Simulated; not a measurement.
All-electron atom: Es III in [Rn] 5f11 (the NIST ground configuration).

Method: Dirac Kohn-Sham, Slater X-alpha with alpha = 0.805, spin-unpolarised, spherical densities, point nucleus; open shells fill j = l - 1/2 first; computed with a radial shooting solver on a logarithmic mesh with Libxc functionals.

Energy parts (hartree):
part                   energy
total             -34087.8188
kinetic            43868.1375
electron-nucleus  -89871.7149
Hartree            12549.1928
exchange            -633.4342

Orbitals (lengths in bohr, moments of r in powers of bohr):
| orbital | occ. | eigenvalue (hartree) | <r^2> | small-component weight |
|---|---|---|---|---|
| 1s1/2 | 2 | -5113.254 | 0.0002103 | 1.52e-01 |
| 2s1/2 | 2 | -984.3086 | 0.003058 | 3.65e-02 |
| 2p1/2 | 2 | -951.5044 | 0.002070 | 3.66e-02 |
| 2p3/2 | 4 | -746.6090 | 0.003226 | 2.99e-02 |
| 3s1/2 | 2 | -254.8657 | 0.01986 | 1.27e-02 |
| 3p1/2 | 2 | -239.9349 | 0.01770 | 1.26e-02 |
| 3p3/2 | 4 | -191.7547 | 0.02372 | 1.06e-02 |
| 3d3/2 | 4 | -168.8485 | 0.01761 | 1.05e-02 |
| 3d5/2 | 6 | -159.5164 | 0.01919 | 1.01e-02 |
| 4s1/2 | 2 | -68.12036 | 0.09060 | 4.73e-03 |
| 4p1/2 | 2 | -61.24157 | 0.08950 | 4.63e-03 |
| 4p3/2 | 4 | -48.18654 | 0.1153 | 3.86e-03 |
| 4d3/2 | 4 | -37.47558 | 0.1123 | 3.65e-03 |
| 4d5/2 | 6 | -35.14292 | 0.1202 | 3.47e-03 |
| 4f5/2 | 6 | -20.99909 | 0.1090 | 3.13e-03 |
| 4f7/2 | 8 | -20.35250 | 0.1127 | 3.06e-03 |
| 5s1/2 | 2 | -16.02531 | 0.3711 | 1.64e-03 |
| 5p1/2 | 2 | -13.20162 | 0.3962 | 1.54e-03 |
| 5p3/2 | 4 | -9.82905 | 0.5118 | 1.24e-03 |
| 5d3/2 | 4 | -5.73498 | 0.6207 | 1.03e-03 |
| 5d5/2 | 6 | -5.23467 | 0.6687 | 9.63e-04 |
| 5f5/2 | 6 | -0.78807 | 1.494 | 5.07e-04 |
| 5f7/2 | 5 | -0.71937 | 1.611 | 4.79e-04 |
| 6s1/2 | 2 | -2.71436 | 1.807 | 3.95e-04 |
| 6p1/2 | 2 | -1.87768 | 2.255 | 3.15e-04 |
| 6p3/2 | 4 | -1.35430 | 3.188 | 2.20e-04 |

The highest occupied level is 5f7/2 at -19.575 eV. Summed over all electrons, <r^2> = 51.90 bohr^2, which gives a Langevin (diamagnetic) susceptibility term of -41.1 x 10^-6 cm^3/mol. For comparison, the ionisation energy in NIST's Atomic Spectra Database is 22.7 eV (semi-empirical). In exact Kohn-Sham theory the highest level is minus the ionisation energy, but local and semilocal functionals leave it too shallow, through self-interaction and a potential that decays too fast; potentials with the right tail come closer. The density falls to 0.001 e/bohr^3 at r = 3.49 bohr.

Beside tabulated values, note that spin-unpolarised runs miss the spin-polarisation part of the exchange energy of open shells.

Time and hardware: the run behind this needed 0.16 s (wall time) on one thread (processor not recorded).
